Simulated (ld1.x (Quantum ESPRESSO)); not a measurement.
# Logarithmic derivatives: Be (Z = 4), TM semilocal

Be, norm-conserving Troullier–Martins (semilocal form), made with ld1.x (Quantum ESPRESSO) 7.5 (PBE, non-relativistic). Core none, reference 1s2 2s1 2p1. Waves: 2p (bound): rc 3.10 bohr; 1s (bound): rc 0.30 bohr. Local part: the s channel. Core correction: none.

Occupied shells without a wave of their own: 2s. They enter only through the test configuration that unscreens the potential.

The phase is arctan(r·u′/u) with u = r·R(r), unwrapped; energies in Ry, scanned from -10 to 5 Ry. A pole is an energy at which the radial function vanishes at the test radius. The pseudo phase is shifted by a multiple of π to meet the all-electron one at the reference energy, and phase errors are pseudo minus all-electron; the curves can meet again beyond the range given. Levels narrower than the energy grid can be missing from the lists of poles.

```
channel  radius (bohr)  reference energy (Ry)  poles, all-electron  poles, pseudo  unbroken range about the reference energy with phases within 0.05 rad  phase error 1 Ry above the reference energy (rad)
      s           3.35                  -7.91          -0.05, 3.46    -0.05, 3.47                                                        the whole range                                             +0.000
      p           3.35                  -0.19           0.25, 3.13     0.27, 3.65                                                              below 0.8                                             +0.044
```

A Bessel basis up to 400 Ry misses an occupied level by 0.03 Ry, so cutoffs and ghosts were not judged.

Phases in the p channel:

| E (Ry) | all-electron | pseudo |
| --- | --- | --- |
| -10.00 | 1.475 | 1.475 |
| -9.52 | 1.473 | 1.473 |
| -9.04 | 1.470 | 1.470 |
| -8.56 | 1.467 | 1.467 |
| -8.08 | 1.464 | 1.464 |
| -7.60 | 1.461 | 1.461 |
| -7.12 | 1.457 | 1.457 |
| -6.64 | 1.453 | 1.453 |
| -6.16 | 1.448 | 1.448 |
| -5.68 | 1.443 | 1.443 |
| -5.20 | 1.437 | 1.437 |
| -4.72 | 1.429 | 1.430 |
| -4.24 | 1.421 | 1.421 |
| -3.76 | 1.411 | 1.411 |
| -3.28 | 1.399 | 1.399 |
| -2.80 | 1.383 | 1.384 |
| -2.32 | 1.362 | 1.363 |
| -1.84 | 1.331 | 1.332 |
| -1.36 | 1.280 | 1.282 |
| -0.88 | 1.170 | 1.173 |
| -0.40 | 0.626 | 0.631 |
| 0.08 | -1.418 | -1.413 |
| 0.56 | -1.732 | -1.710 |
| 1.04 | -2.022 | -1.925 |
| 1.52 | -3.379 | -2.590 |
| 2.00 | -4.401 | -4.133 |
| 2.48 | -4.599 | -4.498 |
| 2.96 | -4.689 | -4.621 |
| 3.44 | -4.752 | -4.689 |
| 3.92 | -4.815 | -4.740 |
| 4.40 | -4.909 | -4.790 |
| 4.88 | -5.148 | -4.855 |

Time and hardware: the run behind this took 1.9 s (wall time) on one thread (processor not recorded).
